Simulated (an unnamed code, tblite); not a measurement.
Cost and result up the ladder for InH2(nPr) (C₃H₉In) (13 atoms). The state is a singlet with charge 0. Geometry: PBE0-D4/def2-SVP.

Cartesian coordinates in Å:
```
In -0.5244 1.1436 2.2065
H -2.0061 2.0349 2.4044
H 0.2973 0.5571 3.6253
C 0.2681 0.7189 0.2203
C -0.1774 -0.6384 -0.3266
C 0.3819 -0.9367 -1.7118
H 1.3693 0.7610 0.2749
H -0.0500 1.5266 -0.4600
H -1.2806 -0.6890 -0.3701
H 0.1284 -1.4460 0.3629
H 1.4838 -0.9408 -1.7011
H 0.0463 -1.9175 -2.0846
H 0.0632 -0.1737 -2.4402
```

The unnamed code on 4 threads of Arm Neoverse V2 on a shared host; xTB runs through tblite. Times are rough, summed over both states, and most runs start from the orbitals of an earlier one. PBE0-D4/def2-TZVP serves as the yardstick here, not as an exact answer. The other state is a triplet.

In the def2 sets In takes a core potential; there is no spin–orbit coupling. The xTB rows come from tblite.

xTB has no spin-polarisation term.

```tsv
level	functions	wall time
GFN2-xTB	30	-
GFN1-xTB	39	-
PBE-D4/def2-TZVP	197	5.2 s
PBE0-D4/def2-TZVP (with forces)	197	11 s
r2SCAN-D4/def2-TZVP	197	12 s
```

**Question.** Estimate what each level gives for the vertical triplet (eV).

**Answer.** 
| level | vertical triplet (eV) | difference from PBE0-D4/def2-TZVP (eV) |
| --- | --- | --- |
| GFN2-xTB | 4.32 | 0.41 |
| GFN1-xTB | 6.12 | 2.20 |
| PBE-D4/def2-TZVP | 3.74 | -0.17 |
| PBE0-D4/def2-TZVP (with forces) | 3.91 | 0.00 |
| r2SCAN-D4/def2-TZVP | 3.69 | -0.22 |
